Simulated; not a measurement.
C₆H₈Cl₂N₄V⁺, that is VCl2(IH)2 with one electron fewer. Total charge 1; triplet. Geometry r2SCAN-D4/def2-SVP, that of the neutral quartet; atoms count from 1.

Cartesian coordinates in Å:
```
V -0.9263 -1.4113 0.8938
Cl -2.2995 0.1060 2.1318
Cl 0.3258 -3.1127 -0.2274
C 0.7963 -0.4007 1.4254
N 2.0824 -0.7200 1.1291
C 2.9809 0.1787 1.6664
C 2.2307 1.1097 2.3350
N 0.9148 0.7289 2.1697
H 2.2708 -1.5590 0.5789
H 4.0576 0.0932 1.5403
H 2.5305 1.9888 2.9006
H 0.0727 1.1692 2.5418
C -1.3557 -0.4519 -0.8856
N -2.1312 0.6454 -1.0818
C -2.2071 1.0003 -2.4130
C -1.4461 0.0859 -3.0922
N -0.9469 -0.7778 -2.1389
H -2.5823 1.0837 -0.2777
H -2.7815 1.8512 -2.7714
H -1.2317 -0.0095 -4.1540
H -0.3544 -1.5981 -2.2707
```

(1) Estimate the Mulliken populations from the PBE0/def2-TZVP orbitals of the program.

(2) Where does the spin sit?

(3) And the Mayer bond orders between heavy atoms (over 0.3)?

## Answers

(1) 
```tsv
atom	charge (e)	spin (α − β)	d electrons
V1	0.50	2.21	3.35
Cl2	-0.40	-0.03	–
Cl3	-0.40	-0.03	–
C4	0.13	-0.14	–
N5	-0.16	0.02	–
C6	-0.06	0.01	–
C7	-0.06	0.01	–
N8	-0.16	0.02	–
H9	0.28	0.00	–
H10	0.20	0.00	–
H11	0.20	0.00	–
H12	0.28	0.00	–
C13	0.13	-0.14	–
N14	-0.16	0.02	–
C15	-0.06	0.01	–
C16	-0.06	0.01	–
N17	-0.16	0.02	–
H18	0.28	0.00	–
H19	0.20	0.00	–
H20	0.20	0.00	–
H21	0.28	0.00	–
```
Mulliken values depend strongly on the basis.

(2) Summed by element: V 2.21, Cl -0.07, C -0.24, N 0.10, H -0.01, of 2 unpaired in all. Largest on single atoms: V1 2.21, C4 -0.14, C13 -0.14.

(3) V1–Cl2 1.02 (2.39 Å); V1–Cl3 1.02 (2.39 Å); V1–C4 0.84 (2.07 Å); V1–C13 0.84 (2.07 Å); C4–N5 1.33 (1.36 Å); C4–N8 1.33 (1.36 Å); N5–C6 1.18 (1.38 Å); C6–C7 1.65 (1.37 Å); C7–N8 1.18 (1.38 Å); C13–N14 1.33 (1.36 Å); C13–N17 1.33 (1.36 Å); N14–C15 1.18 (1.38 Å); C15–C16 1.65 (1.37 Å); C16–N17 1.18 (1.38 Å).
